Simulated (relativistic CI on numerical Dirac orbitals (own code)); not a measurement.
# Cm42+: computed level list

Computed by Dirac-Coulomb-Breit CI, separate exchange-only KLI orbitals for each configuration, a model potential for QED, unscaled Slater integrals (own radial code, finite nucleus).

Configurations in the expansion (outside the closed core [Ar] 3d10 4p6): 4s²4d¹⁰4f⁸, 4s²4d⁹4f⁹, 4s²4d¹⁰4f⁷5s, 4s²4d⁸4f¹⁰, 4s²4d¹⁰4f⁶5s², 4s4d¹⁰4f⁹, 4s²4d¹⁰4f⁷6s, 4d¹⁰4f¹⁰, 4s²4d¹⁰4f⁷7s, 4s4d¹⁰4f⁷5s². Levels of other configurations are missing.

| No. | Configuration | Term | J | E (cm⁻¹) | % | jj configuration (%) |
| --- | --- | --- | --- | --- | --- | --- |
| 41 | 4s²4d¹⁰4f⁸ | ⁵L | 8 | 268033 | 44 | 4f5/2^4 4f7/2^4 (92) |
| 42 | 4s²4d¹⁰4f⁸ | ⁵D | 3 | 271413 | 16 | 4f5/2^4 4f7/2^4 (71) |
| 43 | 4s²4d¹⁰4f⁸ | ⁵I | 4 | 273483 | 24 | 4f5/2^4 4f7/2^4 (87) |
| 44 | 4s²4d¹⁰4f⁸ | ³D | 1 | 278125 | 71 | 4f5/2^5 4f7/2^3 (81) |
| 45 | 4s²4d¹⁰4f⁸ | ³G | 4 | 279756 | 21 | 4f5/2^4 4f7/2^4 (57) |
| 46 | 4s²4d¹⁰4f⁸ | ⁵H | 6 | 283531 | 27 | 4f5/2^4 4f7/2^4 (75) |
| 47 | 4s²4d¹⁰4f⁸ | ⁵G | 5 | 284522 | 20 | 4f5/2^4 4f7/2^4 (91) |
| 48 | 4s²4d¹⁰4f⁸ | ³O | 12 | 291714 | 67 | 4f5/2^4 4f7/2^4 (99) |
| 49 | 4s²4d¹⁰4f⁸ | ³N | 11 | 291904 | 53 | 4f5/2^4 4f7/2^4 (100) |
| 50 | 4s²4d¹⁰4f⁸ | ¹L | 8 | 295426 | 27 | 4f5/2^4 4f7/2^4 (94) |
| 51 | 4s²4d¹⁰4f⁸ | ⁵H | 3 | 295894 | 39 | 4f5/2^4 4f7/2^4 (86) |
| 52 | 4s²4d¹⁰4f⁸ | ⁵K | 9 | 297614 | 40 | 4f5/2^4 4f7/2^4 (96) |
| 53 | 4s²4d¹⁰4f⁸ | ⁵G | 6 | 298690 | 21 | 4f5/2^4 4f7/2^4 (92) |
| 54 | 4s²4d¹⁰4f⁸ | ³F | 2 | 298881 | 31 | 4f5/2^5 4f7/2^3 (52) |
| 55 | 4s²4d¹⁰4f⁸ | ³F | 4 | 301247 | 22 | 4f5/2^4 4f7/2^4 (54) |
| 56 | 4s²4d¹⁰4f⁸ | ⁵I | 7 | 302204 | 36 | 4f5/2^4 4f7/2^4 (90) |
| 57 | 4s²4d¹⁰4f⁸ | ⁵G | 2 | 303182 | 30 | 4f5/2^4 4f7/2^4 (69) |
| 58 | 4s²4d¹⁰4f⁸ | ³G | 3 | 303207 | 22 | 4f5/2^4 4f7/2^4 (49) |
| 59 | 4s²4d¹⁰4f⁸ | ³G | 4 | 305912 | 37 | 4f5/2^4 4f7/2^4 (52) |
| 60 | 4s²4d¹⁰4f⁸ | ⁵I | 5 | 306693 | 27 | 4f5/2^4 4f7/2^4 (80) |
| 61 | 4s²4d¹⁰4f⁸ | ⁵P | 1 | 306883 | 35 | 4f5/2^4 4f7/2^4 (82) |
| 62 | 4s²4d¹⁰4f⁸ | ³M | 10 | 313404 | 70 | 4f5/2^4 4f7/2^4 (99) |
| 63 | 4s²4d¹⁰4f⁸ | ³H | 5 | 313992 | 26 | 4f5/2^4 4f7/2^4 (63) |
| 64 | 4s²4d¹⁰4f⁸ | ⁵P | 3 | 316985 | 22 | 4f5/2^4 4f7/2^4 (64) |
| 65 | 4s²4d¹⁰4f⁸ | ⁵H | 4 | 318010 | 28 | 4f5/2^4 4f7/2^4 (84) |
| 66 | 4s²4d¹⁰4f⁸ | ⁵H | 7 | 320539 | 32 | 4f5/2^4 4f7/2^4 (94) |
| 67 | 4s²4d¹⁰4f⁸ | ⁵F | 2 | 321272 | 26 | 4f5/2^4 4f7/2^4 (84) |
| 68 | 4s²4d¹⁰4f⁸ | ³P | 1 | 321504 | 32 | 4f5/2^4 4f7/2^4 (66) |
| 69 | 4s²4d¹⁰4f⁸ | ³K | 8 | 324932 | 46 | 4f5/2^4 4f7/2^4 (98) |
| 70 | 4s²4d¹⁰4f⁸ | ³H | 6 | 325603 | 19 | 4f5/2^4 4f7/2^4 (86) |
| 71 | 4s²4d¹⁰4f⁸ | ³G | 5 | 330204 | 22 | 4f5/2^4 4f7/2^4 (76) |
| 72 | 4s²4d¹⁰4f⁸ | ³L | 9 | 334029 | 36 | 4f5/2^4 4f7/2^4 (92) |
| 73 | 4s²4d¹⁰4f⁸ | ³H | 4 | 334158 | 20 | 4f5/2^4 4f7/2^4 (63) |
| 74 | 4s²4d¹⁰4f⁸ | ³K | 7 | 334884 | 32 | 4f5/2^4 4f7/2^4 (94) |
| 75 | 4s²4d¹⁰4f⁸ | ³I | 6 | 339526 | 32 | 4f5/2^4 4f7/2^4 (89) |
| 76 | 4s²4d¹⁰4f⁸ | ⁵D | 3 | 340224 | 41 | 4f5/2^3 4f7/2^5 (72) |
| 77 | 4s²4d¹⁰4f⁸ | ³I | 7 | 340287 | 27 | 4f5/2^4 4f7/2^4 (89) |
| 78 | 4s²4d¹⁰4f⁸ | ³K | 8 | 341781 | 42 | 4f5/2^4 4f7/2^4 (85) |
| 79 | 4s²4d¹⁰4f⁸ | ⁵H | 5 | 346391 | 28 | 4f5/2^4 4f7/2^4 (81) |
| 80 | 4s²4d¹⁰4f⁸ | ³F | 2 | 349120 | 62 | 4f5/2^4 4f7/2^4 (94) |
| 81 | 4s²4d¹⁰4f⁸ | ¹I | 6 | 350100 | 23 | 4f5/2^4 4f7/2^4 (88) |
| 82 | 4s²4d¹⁰4f⁸ | ³H | 4 | 353419 | 37 | 4f5/2^4 4f7/2^4 (88) |
| 83 | 4s²4d¹⁰4f⁸ | ⁵F | 3 | 355113 | 25 | 4f5/2^4 4f7/2^4 (71) |
| 84 | 4s²4d¹⁰4f⁸ | ³P | 1 | 357263 | 44 | 4f5/2^3 4f7/2^5 (84) |
| 85 | 4s²4d¹⁰4f⁸ | ³I | 5 | 358891 | 21 | 4f5/2^4 4f7/2^4 (76) |
| 86 | 4s²4d¹⁰4f⁸ | ³P | 0 | 365692 | 48 | 4f5/2^4 4f7/2^4 (79) |
| 87 | 4s²4d¹⁰4f⁸ | ³G | 3 | 367265 | 36 | 4f5/2^4 4f7/2^4 (74) |
| 88 | 4s²4d¹⁰4f⁸ | ³F | 4 | 368972 | 24 | 4f5/2^4 4f7/2^4 (64) |
| 89 | 4s²4d¹⁰4f⁸ | ³F | 2 | 370003 | 24 | 4f5/2^4 4f7/2^4 (69) |
| 90 | 4s²4d¹⁰4f⁸ | ³L | 8 | 374276 | 28 | 4f5/2^4 4f7/2^4 (82) |
| 91 | 4s²4d¹⁰4f⁸ | ³P | 1 | 375588 | 37 | 4f5/2^4 4f7/2^4 (77) |
| 92 | 4s²4d¹⁰4f⁸ | ³H | 5 | 375840 | 26 | 4f5/2^4 4f7/2^4 (73) |
| 93 | 4s²4d¹⁰4f⁸ | ⁵I | 6 | 376130 | 27 | 4f5/2^4 4f7/2^4 (81) |
| 94 | 4s²4d¹⁰4f⁸ | ³G | 4 | 376514 | 35 | 4f5/2^4 4f7/2^4 (63) |
| 95 | 4s²4d¹⁰4f⁸ | ⁵G | 6 | 378466 | 26 | 4f5/2^3 4f7/2^5 (73) |
| 96 | 4s²4d¹⁰4f⁸ | ⁵G | 2 | 382009 | 28 | 4f5/2^4 4f7/2^4 (78) |
| 97 | 4s²4d¹⁰4f⁸ | ³F | 3 | 385190 | 25 | 4f5/2^4 4f7/2^4 (77) |
| 98 | 4s²4d¹⁰4f⁸ | ³M | 10 | 387073 | 30 | 4f5/2^4 4f7/2^4 (60) |
| 99 | 4s²4d¹⁰4f⁸ | ⁵F | 2 | 387867 | 40 | 4f5/2^4 4f7/2^4 (94) |
| 100 | 4s²4d¹⁰4f⁸ | ⁵L | 7 | 390151 | 32 | 4f5/2^3 4f7/2^5 (85) |
| 101 | 4s²4d¹⁰4f⁸ | ³F | 4 | 392445 | 21 | 4f5/2^3 4f7/2^5 (67) |
| 102 | 4s²4d¹⁰4f⁸ | ³I | 6 | 392957 | 28 | 4f5/2^4 4f7/2^4 (63) |
| 103 | 4s²4d¹⁰4f⁸ | ⁵I | 8 | 394495 | 28 | 4f5/2^4 4f7/2^4 (77) |
| 104 | 4s²4d¹⁰4f⁸ | ⁵H | 4 | 397051 | 21 | 4f5/2^4 4f7/2^4 (81) |
| 105 | 4s²4d¹⁰4f⁸ | ⁵G | 5 | 397091 | 20 | 4f5/2^3 4f7/2^5 (59) |
| 106 | 4s²4d¹⁰4f⁸ | ³L | 7 | 398472 | 29 | 4f5/2^4 4f7/2^4 (80) |
| 107 | 4s²4d¹⁰4f⁸ | ³G | 3 | 400035 | 31 | 4f5/2^4 4f7/2^4 (80) |
| 108 | 4s²4d¹⁰4f⁸ | ¹M | 9 | 402584 | 43 | 4f5/2^4 4f7/2^4 (87) |
| 109 | 4s²4d¹⁰4f⁸ | ⁵D | 0 | 403733 | 57 | 4f5/2^4 4f7/2^4 (55) |
| 110 | 4s²4d¹⁰4f⁸ | ⁵D | 3 | 404137 | 23 | 4f5/2^4 4f7/2^4 (73) |

Energies count from the lowest computed level. Filled j subshells are mostly left out of the jj labels.

The mean weight of the leading LS term, summed over parents, in these 70 levels is 32 %, and that of the leading jj configuration (from the same eigenvectors) 78 %, so jj coupling describes them better and the LS labels are nominal.

At this charge energies of transitions that change n are usually good to better than 1 %, and those within a shell (Δn = 0) to a few per cent.

LS names give the leading component of a level, which can be under half, so a name can repeat, a term be missing and a line seem to break the LS rules.

Cost: the run behind this took 34 s of wall time on one thread (processor not recorded).
